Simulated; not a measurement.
`CO[SiH2][SiH2]F` → `F[SiH2][SiH3]` + `C=O` at 600 K and 1 bar (β-hydride elimination).

Computed with an electronic-structure code on PBE0-D4/def2-TZVP structures; ΔE is electronic, products minus reactants. CCSD(T)/CBS is the MP2 limit (def2-TZVPP, def2-QZVPP) plus CCSD(T) − MP2 in def2-TZVPP, frozen cores. This one scheme is used for every species. Each species was taken in one conformer, which may not be the lowest.

```json
{"species": "`CO[SiH2][SiH2]F`", "CCSD(T)/CBS energy (Eh)": "-795.46506", "H − E (kJ/mol)": "280.0", "S (J/(mol·K))": "490.1"}
{"species": "`F[SiH2][SiH3]`", "CCSD(T)/CBS energy (Eh)": "-681.00067", "H − E (kJ/mol)": "166.4", "S (J/(mol·K))": "386.1"}
{"species": "`C=O`", "CCSD(T)/CBS energy (Eh)": "-114.39408", "H − E (kJ/mol)": "92.5", "S (J/(mol·K))": "246.7"}
```

H − E and S are ideal-gas, rigid-rotor, harmonic terms from PBE0-D4/def2-TZVP, for one conformer and one mirror image of each species. 1 Eh = 2625.50 kJ/mol, R = 8.31446 J/(mol·K).

Task: By hand: ΔE, ΔH, ΔS and ΔG.

Result: ΔE = (-681.00067) + (-114.39408) − (-795.46506) = 0.07031 Eh = 184.6 kJ/mol. Δ(H − E) = 166.4 + 92.5 − 280.0 = -21.1, so ΔH = 163.5 kJ/mol. ΔS = 386.1 + 246.7 − 490.1 = 142.7 J/(mol·K). ΔG = 163.5 − 600 × (142.7)/1000 = 77.9 kJ/mol.

Task: By hand: the equilibrium constant, and the temperature at which ΔG would vanish if ΔH and ΔS stayed fixed.

Result: log₁₀ K = −ΔG/(RT ln 10) = -6.8. ΔG = 0 at ΔH/ΔS = 1146 K.

The number of gas molecules changes by +1, which sets the sign of ΔS. A doubt of 5 kJ/mol in ΔE shifts log₁₀ K by 0.4 here. Other conformers and mirror images would add mixing entropy, several J/(mol·K) or more a flexible species. Modes under 60 cm⁻¹, often nearly free rotors, make the harmonic entropy too high. These are equilibria of isolated gas molecules and say nothing of rates. Largest T1 diagnostic: 0.015 (customary marks: 0.02 for closed shells, 0.045 for open ones).

Wall times of runs on species here (4 to 12 atoms): PBE0-D4/def2-TZVPP single point (3 runs), 0.35 to 3.1 s each on 2 to 4 threads; CCSD(T)/def2-QZVPP single point, 7 s on 2 threads; PBE0-D4/def2-TZVP relaxation (3 runs), 4.1 to 36 s each on 2 to 4 threads; CCSD(T)/def2-TZVPP single point (3 runs), 1 to 76 s each on 2 to 4 threads; MP2/def2-QZVPP single point (2 runs), 8.5 to 23 s each on 2 to 4 threads; PBE0-D4/def2-TZVP vibrational analysis (3 runs), 4 s to 2.1 min each on 2 to 4 threads. The processor was Intel Xeon 6975P-C (where recorded). Some hosts were shared, and the program was a development build.
